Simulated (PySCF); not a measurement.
## Zero-point energy and free energy from harmonic frequencies

System: BF2, charge +1, singlet, at the geometry optimised at the base level (a state made from the parent by changing its charge). Level: PySCF with HF/def2-SVP, frequencies. Sums are taken with unrounded values, so a last digit can differ.

Electronic energy -223.127076 Eh; harmonic frequencies (cm⁻¹, unscaled): 473, 473, 1086, 2216. At 298.15 K and 1 atm the ideal-gas enthalpy is -223.113578 Eh and the entropy 52.69 cal/(mol K).

Question: Work out the zero-point energy, the thermal part of the enthalpy and the Gibbs energy.

Answer: The frequencies add up to 4248 cm⁻¹; half of that over 219474.6 cm⁻¹/Eh is 0.00968 Eh = 6.07 kcal/mol (the program: 6.07). H - E - ZPE = 2.40 kcal/mol comes from translation, rotation, pV and thermally filled vibrations (RT = 0.592 kcal/mol). TS = 298.15 × 52.69/1000 = 15.71 kcal/mol = 0.02504 Eh, so G = H - TS = -223.13861 Eh.
